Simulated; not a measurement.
Ionisation ladder of francium, from Fr XXIII to Fr XLIV. Each ion is in the ground configuration listed by NIST, and IE = E(next ion) - E(this ion). Calculated with a radial shooting solver on a logarithmic mesh with Libxc functionals: Dirac Kohn-Sham, exchange-only PBE, spin-unpolarised, spherical densities, finite nucleus; open shells fill j = l - 1/2 first; Fermi nuclear charge, rms radius 5.6951 fm.

species              configuration  IE, Delta-SCF (eV)  <r> HOMO (bohr)  IE, NIST (eV)    kind  error (eV)
Fr XXIII    [Kr] 4d10 4f14 5s2 5p3              598.37            0.777            620  theory       -21.6
Fr XXIV     [Kr] 4d10 4f14 5s2 5p2              676.52            0.716            690  theory       -13.5
Fr XXV      [Kr] 4d10 4f14 5s2 5p1              708.48            0.710            720  theory       -11.5
Fr XXVI         [Kr] 4d10 4f14 5s2              797.84            0.686            810  theory       -12.2
Fr XXVII        [Kr] 4d10 4f14 5s1              831.28            0.682            850  theory       -18.7
Fr XXVIII           [Kr] 4d10 4f14              958.06            0.380            910  theory       +48.1
Fr XXIX             [Kr] 4d10 4f13              1014.3            0.375            980  theory       +34.3
Fr XXX              [Kr] 4d10 4f12              1071.7            0.371           1040  theory       +31.7
Fr XXXI             [Kr] 4d10 4f11              1130.2            0.366           1110  theory       +20.2
Fr XXXII            [Kr] 4d10 4f10              1189.8            0.362           1180  theory        +9.8
Fr XXXIII            [Kr] 4d10 4f9              1250.5            0.357           1250  theory        +0.5
Fr XXXIV             [Kr] 4d10 4f8              1312.3            0.353           1320  theory        -7.7
Fr XXXV              [Kr] 4d10 4f7              1375.2            0.349           1380  theory        -4.8
Fr XXXVI             [Kr] 4d10 4f6              1449.8            0.342           1460  theory       -10.2
Fr XXXVII            [Kr] 4d10 4f5              1515.3            0.338           1530  theory       -14.7
Fr XXXVIII           [Kr] 4d10 4f4              1581.9            0.334           1600  theory       -18.1
Fr XXXIX             [Kr] 4d10 4f3              1649.6            0.331           1670  theory       -20.4
Fr XL                [Kr] 4d10 4f2              1718.3            0.327           1740  theory       -21.7
Fr XLI               [Kr] 4d10 4f1              1788.0            0.324           1810  theory       -22.0
Fr XLII                  [Kr] 4d10              2118.4            0.349           2119  theory        -0.6
Fr XLIII                  [Kr] 4d9              2183.8            0.347           2182  theory        +1.8
Fr XLIV                   [Kr] 4d8              2249.8            0.345           2247  theory        +2.8

Reference values: NIST Atomic Spectra Database (exp. = measured, semi-emp. = semi-empirical, theory = theoretical value adopted there). The ionisation energy per charge of the ion left behind rises most, in proportion, at Fr XLII ([Kr] 4d10), from 43.610 to 50.437 eV. Spin polarisation and multiplet splitting are left out, so open shells lie too high by an amount that depends on their filling.

Beside tabulated values, note that spin-unpolarised runs miss the spin-polarisation part of the exchange energy of open shells.

Cost: 23 timed runs behind this took 0.1 to 0.14 s of wall time each (median 0.12 s), on one thread (processor not recorded).
